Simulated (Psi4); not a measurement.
Psi4 was given this input:
```
memory 2 GB

molecule {
0 3
Se    0.00000000    0.00000000    0.00000000
}

set {
  basis cc-pvdz
  reference uks
}

energy('r2scan')
print_variables()
```

Problem. What is the computed number of basis functions (R2SCAN/cc-pVDZ (Psi4))?

Solution. 27

Problem. Predict the <S^2> from R2SCAN/cc-pVDZ.

Solution. 2.003

These values belong to the state on which the SCF converged, which isn't shown to be the lowest.
